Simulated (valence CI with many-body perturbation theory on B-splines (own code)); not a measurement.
Sg⁵⁵⁺: calculated level list

Level of theory: valence CI with perturbative core correlation (CI+MBPT): five valence electrons over a frozen Dirac-Fock core [Kr] 4d10, radial functions for each j: 7 s, 7 p, 7 d, 7 f, 4 g, 2 h, with the one-electron correlation potential Σ1, the two-electron term Σ2, the three-electron term Σ3, Breit, model QED; selected CI, second order for the rest, scaled by the run's own slope (own B-spline code, finite nucleus).

No measured spectrum was set against this ion. As an estimate, large intervals hold to a few tenths of a per cent, small ones and those within an open d or f shell to about a per cent. Among the levels kept, up to 920 cm⁻¹ of a level comes from second order outside the variational space, and about a tenth of that is noise between levels of different J, which matters for small intervals. Only levels of the ground parity were solved; by the run's estimate the other parity begins above the list, which can be wrong where configurations are misplaced. The start configuration was taken from a lighter ion of the sequence.

Levels 181 to 193 of 193, with energies above the lowest level, (4f5/2^5) J=5/2. "Leading %" is the weight of the configuration and term that name the level; weights of strongly mixed levels are sums over their largest components and can fall short. In the jj column 3d3/2^4 stands for four electrons in 3d with j = 3/2.

| No. | Configuration | Term | J | E (cm⁻¹) | Leading % | Second component | Leading jj | g |
| --- | --- | --- | --- | --- | --- | --- | --- | --- |
| 181 | 4f⁵ | ⁴F° | 3/2 | 1216900 | 28 | 25 % 4f⁵ ²D° | 4f5/2 4f7/2^4 (95 %) | 0.993 |
| 182 | 4f⁵ | ²F° | 5/2 | 1224900 | 26 | 24 % 4f⁵ ⁴F° | 4f5/2 4f7/2^4 (94 %) | 1.012 |
| 183 | 4f⁵ | ²G° | 9/2 | 1230700 | 46 | 25 % 4f⁵ ²H° | 4f5/2 4f7/2^4 (90 %) | 1.060 |
| 184 | 4f⁵ | ²F° | 7/2 | 1240000 | 38 | 33 % 4f⁵ ²G° | 4f5/2 4f7/2^4 (86 %) | 1.078 |
| 185 | 4f⁵ | ²D° | 5/2 | 1243300 | 61 | 23 % 4f⁵ ²F° | 4f5/2 4f7/2^4 (51 %) | 1.107 |
| 186 | 4f⁵ | ²K° | 13/2 | 1249200 | 44 | 37 % 4f⁵ ²I° | 4f5/2 4f7/2^4 (96 %) | 1.011 |
| 187 | 4f⁵ | ²H° | 11/2 | 1258900 | 58 | 17 % 4f⁵ ²I° | 4f5/2 4f7/2^4 (81 %) | 1.081 |
| 188 | 4f⁵ | ⁴I° | 15/2 | 1292900 | 38 | 31 % 4f⁵ ²K° | 4f7/2^5 (94 %) | 1.111 |
| 189 | 4f⁵ | ²H° | 9/2 | 1295400 | 39 | 38 % 4f⁵ ²G° | 4f5/2 4f7/2^4 (80 %) | 1.031 |
| 190 | 4f⁵ | ²P° | 1/2 | 1297700 | 84 | 16 % 4f⁵ ⁴D° | 4f5/2 4f7/2^4 (92 %) | 0.558 |
| 191 | 4f⁵ | ²D° | 3/2 | 1300400 | 42 | 38 % 4f⁵ ²P° | 4f5/2 4f7/2^4 (55 %) | 1.073 |
| 192 | 4f⁵ | ²F° | 7/2 | 1312100 | 58 | 29 % 4f⁵ ²G° | 4f5/2 4f7/2^4 (77 %) | 1.050 |
| 193 | 4f⁵ | ²G° | 9/2 | 1340100 | 35 | 28 % 4f⁵ ²H° | 4f7/2^5 (81 %) | 1.063 |

Timing: the calculation behind this took 6 min of wall time on one thread of Intel Xeon at 2.3 GHz. The host was shared with other jobs, which can slow a run.
